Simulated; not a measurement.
Species: the seaborgium ion Sg3+. Configuration: [Rn] 5f13 6d2 7p2 (not the ground configuration).

Calculated with a radial shooting solver on a logarithmic mesh with Libxc functionals: Dirac Kohn-Sham, BLYP, spin-unpolarised, spherical densities, point nucleus; open shells fill j = l - 1/2 first.

Energy parts (Ry):
| part | energy |
|---|---|
| total | -81653.0194 |
| kinetic | 111713.7467 |
| electron-nucleus | -221421.6768 |
| Hartree | 29315.7422 |
| exchange-correlation | -1260.8315 |

Orbitals (lengths in bohr, moments of r in powers of bohr):
orbital  occ.  eigenvalue (Ry)       <r^4>
1s1/2       2        -12200.31   8.678e-08
2s1/2       2        -2416.635  0.00001085
2p1/2       2        -2337.750   5.906e-06
2p3/2       4        -1749.906  0.00001509
3s1/2       2        -638.7437   0.0003884
3p1/2       2        -603.5111   0.0003210
3p3/2       4        -463.1121   0.0006323
3d3/2       4        -411.7982   0.0003854
3d5/2       6        -386.3111   0.0004607
4s1/2       2        -178.3495    0.007416
4p1/2       2        -161.9736    0.007309
4p3/2       4        -122.8716     0.01319
4d3/2       4        -98.35226     0.01279
4d5/2       6        -91.71685     0.01483
4f5/2       6        -59.43633     0.01285
4f7/2       8        -57.53205     0.01377
5s1/2       2        -45.53418      0.1134
5p1/2       2        -38.57512      0.1280
5p3/2       4        -27.88269      0.2328
5d3/2       4        -18.02137      0.3301
5d5/2       6        -16.46846      0.3887
5f5/2       6         -5.19885       1.188
5f7/2       7         -4.91641       1.323
6s1/2       2         -9.45050       2.272
6p1/2       2         -7.16679       3.251
6p3/2       4         -5.18093       6.746
6d3/2       2         -2.65131       21.20
6d5/2       0         -2.48385       25.76
7p1/2       2         -1.91791       105.5
7p3/2       0         -1.59469       191.6

The highest occupied level is 7p1/2 at -26.095 eV. The configuration is held as typed, so some empty levels lie below it. Summed over all electrons, <r^2> = 60.68 bohr^2, which gives a Langevin (diamagnetic) susceptibility term of -48.1 x 10^-6 cm^3/mol. The density falls to 0.001 e/bohr^3 at r = 4.23 bohr.

The run behind this took 0.18 s of wall time on one thread (processor not recorded).
